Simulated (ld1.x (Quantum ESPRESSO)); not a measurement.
## PBEsol ultrasoft dataset for Am, scalar-relativistic all-electron reference.

Am (Z = 95), ultrasoft, made with ld1.x (Quantum ESPRESSO) 7.5 (PBEsol, scalar-relativistic). Core [Xe] 4f14 5d10, reference 5f7 6s2 6p6 6d0 7s2 7p0. Waves: 6s (bound): rcut 1.75, rcutus 2.10 bohr; 7s (bound): rcut 1.75, rcutus 2.10 bohr; 6p (bound): rcut 2.30, rcutus 3.05 bohr; 7p (bound, empty): rcut 2.30, rcutus 3.05 bohr; 6d (bound, empty): rcut 3.80, rcutus 4.65 bohr; 6d channel at 0.8 Ry: rcut 3.80, rcutus 4.65 bohr; 5f (bound): rcut 1.10, rcutus 1.25 bohr; 5f channel at 0.3 Ry: rcut 1.10, rcutus 1.25 bohr. Local part: all-electron potential smoothed inside 1.10 bohr (lloc = -1). Core correction: a·sin(br)/r model core inside 0.80 bohr. Augmentation charge: PSQ, inside the norm-conserving radii.

All-electron outer shells of the reference configuration (PBEsol, scalar-relativistic, ld1.x):

```
shell  level (eV)  outermost node (bohr)  outermost maximum (bohr)
   5p     -232.68                   0.39                      0.67
   5d     -111.12                   0.41                      0.75
   6s      -50.89                   0.73                      1.26
   6p      -22.90                   0.83                      1.52
   7s       -3.91                   1.66                      3.43
   5f       -2.56                   0.41                      0.96
   6d       -1.20                   1.01                      2.45
   7p       -0.91                   2.15                      5.06
```

Calculated quality:

```json
{
 "Ghost test": "ghost state, extra bound levels that the all-electron valence spectrum of the same l lacks: d at -40.1 eV (s, p not tested); a true bound ghost makes a file unfit for plane-wave use (spherical-Bessel basis up to 400 Ry, 20 bohr box)",
 "Configuration tests": "test run stopped at test 4 of 7 (negative rho), 1 before it not solved",
 "Lowest eigenvalue of the overlap operator": "-0.86 (p channel); it is negative, so in a basis up to 400 Ry S is not positive definite",
 "Density cutoff estimated by the generator": "502 Ry"
}
```

Generation and tests took about 4.8 s on one core of a shared server CPU.
